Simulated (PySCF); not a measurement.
Spectra and structures to be paired. Method: PySCF, TDDFT CAM-B3LYP/def2-SVPD, vertical, gas phase, core orbitals frozen in the response. Geometries: PBE0-D3(BJ)/def2-SVP; one conformer of each isolated species. Triplets are in the Tamm–Dancoff approximation. Atoms past krypton carry core potentials; spin–orbit coupling is left out.

A. `OB(O)F`
B. `[F][V]([F])([F])=[S]`
C. `F[Te]F`
D. `c1ccn2cncc2c1`
E. `CCCN/N=C/C(F)(F)F`

Lowest singlet levels (six at most, fewer where fewer were computed) with oscillator strengths:

1. 8.36 eV (f 0.000); 9.13 eV (f 0.056); 9.33 eV (f 0.003); 9.66 eV (f 0.079); 10.14 eV (f 0.000); 10.44 eV (f 0.000); T1 8.08 eV
2. 2.49 eV (f 0.000); 2.88 eV (f 0.002 summed over 2 states); 3.48 eV (f 0.010); 3.75 eV (f 0.003 summed over 2 states); 4.02 eV (f 0.005 summed over 2 states); 4.05 eV (f 0.000); T1 1.91 eV
3. 2.19 eV (f 0.000); 3.00 eV (f 0.001); 6.15 eV (f 0.157); 7.18 eV (f 0.030); 7.28 eV (f 0.000); 7.38 eV (f 0.008); T1 1.45 eV
4. 5.68 eV (f 0.389); 5.94 eV (f 0.001); 6.11 eV (f 0.015); 7.14 eV (f 0.003); 7.43 eV (f 0.011); 7.68 eV (f 0.024); T1 3.48 eV
5. 3.91 eV (f 0.055); 5.03 eV (f 0.098); 5.59 eV (f 0.000); 6.21 eV (f 0.002); 6.23 eV (f 0.001); 6.26 eV (f 0.619); T1 2.74 eV

Problem. Which spectrum belongs to which structure?

Solution. 1 = A, 2 = B, 3 = C, 4 = E, 5 = D.
- A: S1 at 8.36 eV, HOMO→LUMO (91%); Löwdin shares by element: HOMO oxygen 86%, boron 8%; LUMO boron 62%, oxygen 18%, hydrogen 8% or more; HOMO -11.36 and LUMO 0.36 eV; point group C2v, 3 of its 6 listed states under f = 0.0005.
- B: S1 at 2.49 eV, HOMO-1/HOMO→LUMO/LUMO+1 (98%); for S1 the Löwdin share of vanadium is 20% in HOMO and 67% in LUMO; HOMO -10.47 and LUMO -3.19 eV; point group C3v, 2 of its 9 listed states under f = 0.0005.
- C: S1 at 2.19 eV, HOMO→LUMO (99%); Löwdin shares by element: HOMO tellurium 79%, fluorine 21%; LUMO tellurium 75%, fluorine 25%; HOMO -8.26 and LUMO -2.03 eV; point group C2v, 2 of its 6 listed states under f = 0.0005.
- D: S1 at 3.91 eV, HOMO→LUMO (96%); Löwdin shares by element: HOMO carbon 57% or more (atoms not listed hold the other 43%); LUMO carbon 69% or more (atoms not listed hold the other 31%); HOMO -6.99 and LUMO -0.15 eV; point group Cs, 1 of its 6 listed states under f = 0.0005.
- E: S1 at 5.68 eV, HOMO→LUMO (96%); Löwdin shares by element: HOMO nitrogen 51%, carbon 30% or more (atoms not listed hold the other 19%); LUMO nitrogen 47%, carbon 25% or more, hydrogen 7% or more (atoms not listed hold the other 22%); HOMO -8.20 and LUMO 0.46 eV.

A slash joins orbitals within 0.01 eV of each other, whose weights are summed (≥ marks a lower bound).

Timing: 5 timed runs behind this (TDDFT CAM-B3LYP/def2-SVPD; inputs of 3 to 19 atoms) took 12 s to 2.2 min of wall time each (median 16 s), on one thread of AMD EPYC 9R45 (where recorded). Some hosts were shared with other jobs, which can slow a run.
